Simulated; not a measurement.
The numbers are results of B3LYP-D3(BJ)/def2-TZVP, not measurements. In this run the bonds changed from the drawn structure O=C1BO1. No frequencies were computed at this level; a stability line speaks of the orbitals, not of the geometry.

Input:
```yaml
crystal:
  periodic: [false, false, false]
  atoms:
    - { symbol: O, position_ang: [1.888579, -0.382654, 0.010033] }
    - { symbol: C, position_ang: [0.728706, -0.15246, 0.00504] }
    - { symbol: B, position_ang: [-0.744121, -0.114893, 0.054335] }
    - { symbol: O, position_ang: [-0.008049, 1.007219, -0.21996] }
    - { symbol: H, position_ang: [-1.865115, -0.357212, 0.150554] }
basis:
  gaussian: { orbitals: def2-tzvp }
hamiltonian:
  xc: b3lyp
  dispersion: d3bj
relax:
  max_steps: 150
```

Output:

```
[...]
mean field evaluation 4: about -5825.2370 eV, gradient 2.7e0 eV
mean field evaluation 8: about -5825.2540 eV, gradient 1.3e-1 eV
mean field evaluation 16: about -5825.2602 eV, gradient 6.0e-5 eV
mean field -5825.26022729 eV, -214.0743648498 hartree, gradient 6.0e-5 eV, S^2 0.000000; 0 other end points of the search recorded, 0 dependent functions left out
reference -5825.26043383 eV, -214.0743724401 hartree; 14, 14 occupied and 116, 116 virtual orbitals, 695 factors
relax step   1: F+E_penalty+E_count = -5825.37119737 eV  Δ(F+E_penalty+E_count) = +0.000e0 eV  max|allowed force component| = 1.470e0 eV/Å  Δτ_max = 0.0000 Å  (30 SCF iters, accepted)
these checks for a lower state are left out or cut short: starts, cluster_reference, orbital_swaps, neighbouring_geometries, increment
695 factors; their error is unknown
mean field -5825.29528693 eV, -214.0756532678 hartree, gradient 2.0e-5 eV, S^2 0.000000; 0 other end points of the search recorded, 0 dependent functions left out
reference -5825.29549395 eV, -214.0756608757 hartree; 14, 14 occupied and 116, 116 virtual orbitals, 695 factors
relax step   2: F+E_penalty+E_count = -5825.40603302 eV  Δ(F+E_penalty+E_count) = -3.484e-2 eV  max|allowed force component| = 1.167e0 eV/Å  Δτ_max = 0.0173 Å  (34 SCF iters, accepted)
these checks for a lower state are left out or cut short: starts, cluster_reference, orbital_swaps, neighbouring_geometries, increment
695 factors; their error is unknown
mean field -5825.33627986 eV, -214.0771597300 hartree, gradient 1.3e-5 eV, S^2 0.000000; 0 other end points of the search recorded, 0 dependent functions left out
reference -5825.33648757 eV, -214.0771673634 hartree; 14, 14 occupied and 116, 116 virtual orbitals, 695 factors
relax step   3: F+E_penalty+E_count = -5825.44686852 eV  Δ(F+E_penalty+E_count) = -4.084e-2 eV  max|allowed force component| = 5.588e-1 eV/Å  Δτ_max = 0.0277 Å  (32 SCF iters, accepted)
these checks for a lower state are left out or cut short: starts, cluster_reference, orbital_swaps, neighbouring_geometries, increment
695 factors; their error is unknown
mean field evaluation 32: about -5825.2536 eV, gradient 5.2e0 eV
mean field -5825.33604271 eV, -214.0771510151 hartree, gradient 1.5e-5 eV, S^2 0.000000; 0 other end points of the search recorded, 0 dependent functions left out
reference -5825.33625139 eV, -214.0771586838 hartree; 14, 14 occupied and 116, 116 virtual orbitals, 695 factors
relax step   4: F+E_penalty+E_count = -5825.44625421 eV  Δ(F+E_penalty+E_count) = +6.143e-4 eV  max|allowed force component| = 2.070e0 eV/Å  Δτ_max = 0.0398 Å  (34 SCF iters, rejected (line search))
these checks for a lower state are left out or cut short: starts, cluster_reference, orbital_swaps, neighbouring_geometries, increment
695 factors; their error is unknown
mean field -5825.35767208 eV, -214.0779458798 hartree, gradient 1.7e-5 eV, S^2 0.000000; 0 other end points of the search recorded, 0 dependent functions left out
reference -5825.35788012 eV, -214.0779535250 hartree; 14, 14 occupied and 116, 116 virtual orbitals, 695 factors
relax step   5: F+E_penalty+E_count = -5825.46820133 eV  Δ(F+E_penalty+E_count) = -2.133e-2 eV  max|allowed force component| = 5.768e-1 eV/Å  Δτ_max = 0.0193 Å  (34 SCF iters, accepted)
these checks for a lower state are left out or cut short: starts, cluster_reference, orbital_swaps, neighbouring_geometries, increment
695 factors; their error is unknown
mean field -5825.46610360 eV, -214.0819306647 hartree, gradient 1.9e-5 eV, S^2 0.000000; 0 other end points of the search recorded, 0 dependent functions left out
reference -5825.46631214 eV, -214.0819383283 hartree; 14, 14 occupied and 116, 116 virtual orbitals, 695 factors
relax step   6: F+E_penalty+E_count = -5825.57703561 eV  Δ(F+E_penalty+E_count) = -1.088e-1 eV  max|allowed force component| = 6.003e-1 eV/Å  Δτ_max = 0.0999 Å  (38 SCF iters, accepted)
these checks for a lower state are left out or cut short: starts, cluster_reference, orbital_swaps, neighbouring_geometries, increment
695 factors; their error is unknown
mean field -5825.67902179 eV, -214.0897552637 hartree, gradient 7.6e-6 eV, S^2 0.000000; 0 other end points of the search recorded, 0 dependent functions left out
reference -5825.67923199 eV, -214.0897629883 hartree; 14, 14 occupied and 116, 116 virtual orbitals, 695 factors
relax step   7: F+E_penalty+E_count = -5825.79641339 eV  Δ(F+E_penalty+E_count) = -2.194e-1 eV  max|allowed force component| = 2.913e0 eV/Å  Δτ_max = 0.1464 Å  (39 SCF iters, accepted)
these checks for a lower state are left out or cut short: starts, cluster_reference, orbital_swaps, neighbouring_geometries, increment
695 factors; their error is unknown
mean field evaluation 64: about -5825.7986 eV, gradient 3.1e-1 eV
mean field -5825.79890350 eV, -214.0941608352 hartree, gradient 1.7e-5 eV, S^2 0.000000; 0 other end points of the search recorded, 0 dependent functions left out
reference -5825.79911496 eV, -214.0941686063 hartree; 14, 14 occupied and 116, 116 virtual orbitals, 695 factors
relax step   8: F+E_penalty+E_count = -5825.91657608 eV  Δ(F+E_penalty+E_count) = -1.202e-1 eV  max|allowed force component| = 1.688e0 eV/Å  Δτ_max = 0.1066 Å  (34 SCF iters, accepted)
these checks for a lower state are left out or cut short: starts, cluster_reference, orbital_swaps, neighbouring_geometries, increment
695 factors; their error is unknown
mean field -5825.87866880 eV, -214.0970921561 hartree, gradient 2.6e-5 eV, S^2 0.000000; 0 other end points of the search recorded, 0 dependent functions left out
reference -5825.87888175 eV, -214.0970999820 hartree; 14, 14 occupied and 116, 116 virtual orbitals, 695 factors
relax step   9: F+E_penalty+E_count = -5825.99564367 eV  Δ(F+E_penalty+E_count) = -7.907e-2 eV  max|allowed force component| = 1.403e0 eV/Å  Δτ_max = 0.0886 Å  (40 SCF iters, accepted)
these checks for a lower state are left out or cut short: starts, cluster_reference, orbital_swaps, neighbouring_geometries, increment
695 factors; their error is unknown
mean field -5825.95182432 eV, -214.0997805718 hartree, gradient 2.0e-5 eV, S^2 0.000000; 0 other end points of the search recorded, 0 dependent functions left out
reference -5825.95204130 eV, -214.0997885457 hartree; 14, 14 occupied and 116, 116 virtual orbitals, 695 factors
relax step  10: F+E_penalty+E_count = -5826.06677831 eV  Δ(F+E_penalty+E_count) = -7.113e-2 eV  max|allowed force component| = 8.029e-1 eV/Å  Δτ_max = 0.1167 Å  (38 SCF iters, accepted)
these checks for a lower state are left out or cut short: starts, cluster_reference, orbital_swaps, neighbouring_geometries, increment
695 factors; their error is unknown
mean field -5826.14134972 eV, -214.1067455019 hartree, gradient 1.4e-5 eV, S^2 0.000000; 0 other end points of the search recorded, 0 dependent functions left out
reference -5826.14157261 eV, -214.1067536927 hartree; 14, 14 occupied and 116, 116 virtual orbitals, 695 factors
relax step  11: F+E_penalty+E_count = -5826.27236281 eV  Δ(F+E_penalty+E_count) = -2.056e-1 eV  max|allowed force component| = 2.207e0 eV/Å  Δτ_max = 0.1956 Å  (36 SCF iters, accepted)
these checks for a lower state are left out or cut short: starts, cluster_reference, orbital_swaps, neighbouring_geometries, increment
695 factors; their error is unknown
mean field evaluation 96: about -5826.2727 eV, gradient 1.9e-1 eV
mean field -5826.27271146 eV, -214.1115729569 hartree, gradient 1.3e-5 eV, S^2 0.000000; 0 other end points of the search recorded, 0 dependent functions left out
reference -5826.27293890 eV, -214.1115813151 hartree; 14, 14 occupied and 116, 116 virtual orbitals, 695 factors
relax step  12: F+E_penalty+E_count = -5826.39725993 eV  Δ(F+E_penalty+E_count) = -1.249e-1 eV  max|allowed force component| = 3.388e0 eV/Å  Δτ_max = 0.1975 Å  (36 SCF iters, accepted)
these checks for a lower state are left out or cut short: starts, cluster_reference, orbital_swaps, neighbouring_geometries, increment
695 factors; their error is unknown
mean field -5826.33528924 eV, -214.1138726477 hartree, gradient 1.9e-5 eV, S^2 0.000000; 0 other end points of the search recorded, 0 dependent functions left out
reference -5826.33551993 eV, -214.1138811252 hartree; 14, 14 occupied and 116, 116 virtual orbitals, 695 factors
relax step  13: F+E_penalty+E_count = -5826.45217298 eV  Δ(F+E_penalty+E_count) = -5.491e-2 eV  max|allowed force component| = 4.213e0 eV/Å  Δτ_max = 0.1975 Å  (33 SCF iters, accepted)
these checks for a lower state are left out or cut short: starts, cluster_reference, orbital_swaps, neighbouring_geometries, increment
695 factors; their error is unknown
mean field -5826.44688245 eV, -214.1179736223 hartree, gradient 1.4e-5 eV, S^2 0.000000; 0 other end points of the search recorded, 0 dependent functions left out
reference -5826.44711831 eV, -214.1179822901 hartree; 14, 14 occupied and 116, 116 virtual orbitals, 695 factors
relax step  14: F+E_penalty+E_count = -5826.55259647 eV  Δ(F+E_penalty+E_count) = -1.004e-1 eV  max|allowed force component| = 1.938e0 eV/Å  Δτ_max = 0.1798 Å  (29 SCF iters, accepted)
these checks for a lower state are left out or cut short: starts, cluster_reference, orbital_swaps, neighbouring_geometries, increment
695 factors; their error is unknown
mean field -5826.49774865 eV, -214.1198429208 hartree, gradient 2.3e-5 eV, S^2 0.000000; 0 other end points of the search recorded, 0 dependent functions left out
reference -5826.49798344 eV, -214.1198515491 hartree; 14, 14 occupied and 116, 116 virtual orbitals, 695 factors
relax step  15: F+E_penalty+E_count = -5826.60506142 eV  Δ(F+E_penalty+E_count) = -5.246e-2 eV  max|allowed force component| = 1.457e0 eV/Å  Δτ_max = 0.0880 Å  (34 SCF iters, accepted)
these checks for a lower state are left out or cut short: starts, cluster_reference, orbital_swaps, neighbouring_geometries, increment
695 factors; their error is unknown
mean field evaluation 128: about -5826.5269 eV, gradient 2.9e-5 eV
mean field -5826.52690418 eV, -214.1209143669 hartree, gradient 2.5e-5 eV, S^2 0.000000; 0 other end points of the search recorded, 0 dependent functions left out
reference -5826.52713855 eV, -214.1209229798 hartree; 14, 14 occupied and 116, 116 virtual orbitals, 695 factors
relax step  16: F+E_penalty+E_count = -5826.63214563 eV  Δ(F+E_penalty+E_count) = -2.708e-2 eV  max|allowed force component| = 2.520e-1 eV/Å  Δτ_max = 0.0949 Å  (34 SCF iters, accepted)
these checks for a lower state are left out or cut short: starts, cluster_reference, orbital_swaps, neighbouring_geometries, increment
695 factors; their error is unknown
mean field -5826.32146090 eV, -214.1133644656 hartree, gradient 1.2e-5 eV, S^2 0.000000; 0 other end points of the search recorded, 0 dependent functions left out
reference -5826.32169677 eV, -214.1133731337 hartree; 14, 14 occupied and 116, 116 virtual orbitals, 695 factors
relax step  17: F+E_penalty+E_count = -5826.42092913 eV  Δ(F+E_penalty+E_count) = +2.112e-1 eV  max|allowed force component| = 5.008e0 eV/Å  Δτ_max = 0.1951 Å  (36 SCF iters, rejected (line search))
these checks for a lower state are left out or cut short: starts, cluster_reference, orbital_swaps, neighbouring_geometries, increment
695 factors; their error is unknown
mean field -5826.52907171 eV, -214.1209940219 hartree, gradient 1.1e-5 eV, S^2 0.000000; 0 other end points of the search recorded, 0 dependent functions left out
reference -5826.52930635 eV, -214.1210026449 hartree; 14, 14 occupied and 116, 116 virtual orbitals, 695 factors
relax step  18: F+E_penalty+E_count = -5826.63330451 eV  Δ(F+E_penalty+E_count) = -1.159e-3 eV  max|allowed force component| = 1.936e-1 eV/Å  Δτ_max = 0.0227 Å  (30 SCF iters, accepted)
these checks for a lower state are left out or cut short: starts, cluster_reference, orbital_swaps, neighbouring_geometries, increment
695 factors; their error is unknown
mean field -5826.53202345 eV, -214.1211024964 hartree, gradient 2.5e-5 eV, S^2 0.000000; 0 other end points of the search recorded, 0 dependent functions left out
reference -5826.53225893 eV, -214.1211111503 hartree; 14, 14 occupied and 116, 116 virtual orbitals, 695 factors
relax step  19: F+E_penalty+E_count = -5826.63414496 eV  Δ(F+E_penalty+E_count) = -8.405e-4 eV  max|allowed force component| = 3.655e-2 eV/Å  Δτ_max = 0.0354 Å  (29 SCF iters, accepted)
these checks for a lower state are left out or cut short: starts, cluster_reference, orbital_swaps, neighbouring_geometries, increment
695 factors; their error is unknown
mean field evaluation 160: about -5826.5322 eV, gradient 2.5e-5 eV
mean field -5826.53218796 eV, -214.1211085422 hartree, gradient 2.5e-5 eV, S^2 0.000000; 0 other end points of the search recorded, 0 dependent functions left out
reference -5826.53242349 eV, -214.1211171979 hartree; 14, 14 occupied and 116, 116 virtual orbitals, 695 factors
relax step  20: F+E_penalty+E_count = -5826.63415445 eV  Δ(F+E_penalty+E_count) = -9.483e-6 eV  max|allowed force component| = 8.118e-3 eV/Å  Δτ_max = 0.0036 Å  (30 SCF iters, accepted)
695 factors; their error is unknown
mean field -5826.53218796 eV, -214.1211085422 hartree, gradient 3.5e-5 eV, S^2 0.000000; 1 other end points of the search recorded, 0 dependent functions left out
reference -5826.53242349 eV, -214.1211171979 hartree; 14, 14 occupied and 116, 116 virtual orbitals, 695 factors
Total energy: -5826.63438998 eV, -214.1248643972 hartree
Atom 0 at     2.561692    -0.681583     0.049247 Å, force    -0.008078    -0.002662     0.000894 eV/Å
Atom 1 at     1.482532    -0.977518     0.155855 Å, force     0.008118     0.002307    -0.000817 eV/Å
Atom 2 at    -1.348970     0.541079    -0.065721 Å, force    -0.006152    -0.005438     0.001433 eV/Å
Atom 3 at    -0.704854     1.524530    -0.305640 Å, force     0.003595     0.004897    -0.001212 eV/Å
Atom 4 at    -1.990400    -0.406509     0.166261 Å, force     0.002517     0.000897    -0.000297 eV/Å
Dipole moment:    -0.266088    -0.464338     0.111799 e Å
```

Cost: around 60 core-seconds (rough).
